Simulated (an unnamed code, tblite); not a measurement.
Species of one formula, Na$_{14}$Cl$_{14}$ (singlet), each relaxed with r2SCAN-D4/def2-SVP in the unnamed code.

The xTB rows come from tblite. Correlated methods freeze 84 core orbitals; core or outer-core shells of Na are correlated, in sets that lack core-valence functions. Single mean-field runs in def2-SVP, def2-TZVP are fitted with def2-universal-jkfit.

Other spin states weren't relaxed.

A: Na₁₄Cl₁₄ (started as a model of: 2x2x7 NaCl rock-salt block)

Cartesian coordinates in Å:
```
Cl 0.735 1.625 5.337
Cl 0.602 -1.553 1.181
Cl 0.481 -4.770 -2.945
Cl 2.081 5.276 5.879
Cl 2.018 2.056 1.678
Cl 1.890 -1.161 -2.489
Cl 1.698 -4.410 -6.664
Cl -1.699 4.408 6.664
Cl -1.889 1.161 2.489
Cl -2.017 -2.056 -1.678
Cl -2.083 -5.275 -5.879
Cl -0.482 4.770 2.945
Cl -0.600 1.554 -1.181
Cl -0.735 -1.625 -5.337
Na 0.690 3.485 7.174
Na 0.596 0.226 3.119
Na 0.469 -2.976 -1.028
Na 0.310 -6.074 -5.206
Na 1.869 3.625 3.816
Na 1.741 0.399 -0.361
Na 1.614 -2.827 -4.539
Na -1.614 2.826 4.539
Na -1.740 -0.399 0.361
Na -1.870 -3.624 -3.816
Na -0.312 6.074 5.206
Na -0.468 2.976 1.028
Na -0.595 -0.226 -3.119
Na -0.691 -3.485 -7.174
```

B: Na₁₄Cl₁₄ (relaxed from a model of (NaCl)14 cage of four- and six-membered rings, whose bonding it doesn't keep)

```
atom   x (Å)   y (Å)   z (Å)
 Cl1   5.233   0.585  -5.558
 Cl2   1.821   1.458  -7.292
 Cl3   1.375  -1.873  -5.274
 Cl4   3.015  -0.147  -1.419
 Cl5   3.369   3.247  -3.365
 Cl6  -0.489   0.880  -3.179
 Cl7  -0.293  -1.955  -0.471
 Cl8   0.488  -0.879   3.182
 Cl9   0.293   1.956   0.474
Cl10  -3.015   0.148   1.421
Cl11  -3.371  -3.251   3.361
Cl12  -5.233  -0.587   5.554
Cl13  -1.373   1.876   5.276
Cl14  -1.821  -1.459   7.289
Na15   3.241  -0.686  -6.628
Na16   3.627   2.675  -5.881
Na17   0.107   0.395  -5.672
Na18   1.017  -1.429  -2.723
Na19   4.689   0.995  -3.061
Na20   1.512   2.163  -1.880
Na21  -1.553   0.420  -0.785
Na22  -1.512  -2.162   1.883
Na23   1.553  -0.419   0.787
Na24  -1.018   1.430   2.726
Na25  -4.692  -0.999   3.057
Na26  -3.626  -2.677   5.878
Na27  -0.104  -0.391   5.675
Na28  -3.241   0.686   6.624
```

C: Na₁₄Cl₁₄ (relaxed from a model of (NaCl)14 cage of four- and six-membered rings, whose bonding it doesn't keep)

| atom | x (Å) | y (Å) | z (Å) |
| --- | --- | --- | --- |
| Cl1 | -3.2756 | 3.8833 | 3.0390 |
| Cl2 | 0.4388 | 4.6862 | 1.9901 |
| Cl3 | 1.4109 | 2.1403 | 4.8603 |
| Cl4 | -1.0076 | 0.8824 | 2.1346 |
| Cl5 | -3.6109 | -0.1417 | -0.3478 |
| Cl6 | -2.0757 | 3.4585 | -0.7312 |
| Cl7 | 2.7844 | 1.7036 | 1.1745 |
| Cl8 | 1.3402 | -1.9842 | 1.5060 |
| Cl9 | 4.3121 | -2.2457 | -1.0831 |
| Cl10 | 2.4113 | -5.6670 | -1.1505 |
| Cl11 | -1.5824 | -3.2053 | -1.4790 |
| Cl12 | -2.6398 | -0.4454 | -4.1537 |
| Cl13 | 0.2799 | 0.3555 | -1.5769 |
| Cl14 | 1.2602 | -3.4636 | -4.1919 |
| Na15 | -0.8749 | 3.0164 | 3.8059 |
| Na16 | -1.9949 | 5.2020 | 1.2192 |
| Na17 | 2.5495 | 3.5445 | 3.0091 |
| Na18 | 1.4154 | 0.2153 | 3.0352 |
| Na19 | -3.2961 | 1.9462 | 1.2406 |
| Na20 | -2.2232 | 1.2952 | -2.2332 |
| Na21 | 0.2958 | 2.4694 | 0.2814 |
| Na22 | 2.5955 | -0.4040 | -0.3977 |
| Na23 | 2.9585 | -3.7957 | 0.5539 |
| Na24 | -1.0653 | -1.1889 | 0.3387 |
| Na25 | -3.6987 | -1.8745 | -2.2765 |
| Na26 | 0.2103 | -4.9165 | -2.2770 |
| Na27 | 3.4399 | -3.9073 | -2.8651 |
| Na28 | -0.3577 | -1.5586 | -3.4248 |

Question: Estimate which lies lowest at each level, and how far above it the others are (kJ/mol).

Answer: 
```
              level     A      B     C
           GFN1-xTB  26.2   75.9   0.0
           GFN2-xTB  59.0  121.0   0.0
          HF/STO-3G   0.0   91.2  11.5
        HF/def2-SVP  13.5   43.6   0.0
       HF/def2-TZVP   8.6   29.8   0.0
    PBE-D4/def2-SVP  20.4   68.4   0.0
   PBE-D4/def2-TZVP   7.9   57.3   0.0
r2SCAN-D4/def2-TZVP   6.0   65.1   0.0
   PBE0-D4/def2-SVP  17.1   69.4   0.0
  PBE0-D4/def2-TZVP   7.3   59.1   0.0
       MP2/def2-SVP  31.9   94.3   0.0
```
Point groups (tolerance 0.1 Å): A D2h, B C2h, C not assigned. From def2-SVP to def2-TZVP the PBE0 values move by up to 10.3 kJ/mol, so results in the small set are rough.

Timing: runs behind this (inputs of 28 atoms), wall time on AMD EPYC 7R13 plus one NVIDIA H100 GPU: PBE-D4/def2-SVP single point in the unnamed code (3 runs), 3.6 to 6 s each on one NVIDIA H100 GPU, with 4 threads; PBE0-D4/def2-SVP single point in the unnamed code (3 runs), 3.7 to 7.5 s each on one NVIDIA H100 GPU, with 4 threads; PBE-D4/def2-TZVP single point in the unnamed code (3 runs), 6 to 8.5 s each on one NVIDIA H100 GPU, with 4 threads; r2SCAN-D4/def2-TZVP single point in the unnamed code (3 runs), 6 to 9.5 s each on one NVIDIA H100 GPU, with 4 threads; PBE0-D4/def2-TZVP single point in the unnamed code (3 runs), 6 to 12 s each on one NVIDIA H100 GPU, with 4 threads. Each time covers all that its run computed. The hosts and some GPUs were shared with other jobs. The unnamed code was a development build.
